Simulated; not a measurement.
Species: Fl. Configuration: [Rn] 5f14 6d(3/2: 4, 5/2: 6) 7s2 7p2 (a chosen configuration; the ground configuration is not known).

All-electron calculation, Dirac Kohn-Sham, BLYP, spin-unpolarised, spherical densities, finite nucleus; open shells fill j = l - 1/2 first; Fermi nuclear charge, rms radius 6.1 fm (estimated from 0.836 A^(1/3) + 0.57 fm). Program: a radial shooting solver on a logarithmic mesh with Libxc functionals.

Energy parts (hartree):
total: -49748.1068
kinetic: 72524.3116
electron-nucleus: -139164.7714
Hartree: 17623.9039
exchange-correlation: -731.5508

Orbitals (lengths in bohr, moments of r in powers of bohr):
| orbital | occ. | eigenvalue (hartree) | <r^2> |
|---|---|---|---|
| 1s1/2 | 2 | -7384.072 | 0.0001322 |
| 2s1/2 | 2 | -1513.520 | 0.001869 |
| 2p1/2 | 2 | -1478.625 | 0.001187 |
| 2p3/2 | 4 | -1037.056 | 0.002335 |
| 3s1/2 | 2 | -407.1250 | 0.01242 |
| 3p1/2 | 2 | -389.2026 | 0.01077 |
| 3p3/2 | 4 | -282.1268 | 0.01674 |
| 3d3/2 | 4 | -253.2218 | 0.01222 |
| 3d5/2 | 6 | -235.3637 | 0.01373 |
| 4s1/2 | 2 | -117.2412 | 0.05586 |
| 4p1/2 | 2 | -108.2749 | 0.05390 |
| 4p3/2 | 4 | -77.59578 | 0.07781 |
| 4d3/2 | 4 | -63.48273 | 0.07359 |
| 4d5/2 | 6 | -58.62988 | 0.08030 |
| 4f5/2 | 6 | -40.13276 | 0.06831 |
| 4f7/2 | 8 | -38.69669 | 0.07124 |
| 5s1/2 | 2 | -30.88935 | 0.2147 |
| 5p1/2 | 2 | -26.81384 | 0.2214 |
| 5p3/2 | 4 | -17.91487 | 0.3156 |
| 5d3/2 | 4 | -11.93733 | 0.3532 |
| 5d5/2 | 6 | -10.69407 | 0.3857 |
| 6s1/2 | 2 | -5.80040 | 0.8744 |
| 6p1/2 | 2 | -4.28927 | 0.9877 |
| 5f5/2 | 6 | -3.60561 | 0.5153 |
| 5f7/2 | 8 | -3.33467 | 0.5401 |
| 6p3/2 | 4 | -2.35667 | 1.526 |
| 6d3/2 | 4 | -0.62024 | 2.582 |
| 7s1/2 | 2 | -0.47959 | 5.583 |
| 6d5/2 | 6 | -0.46350 | 3.041 |
| 7p1/2 | 2 | -0.17834 | 9.415 |
| 7p3/2 | 0 | -0.05264 | 23.73 |

The highest occupied level is 7p1/2 at -4.853 eV. Summed over all electrons, <r^2> = 84.21 bohr^2, which gives a Langevin (diamagnetic) susceptibility term of -66.7 x 10^-6 cm^3/mol.

The calculation behind this took 0.29 s on one thread (processor not recorded).
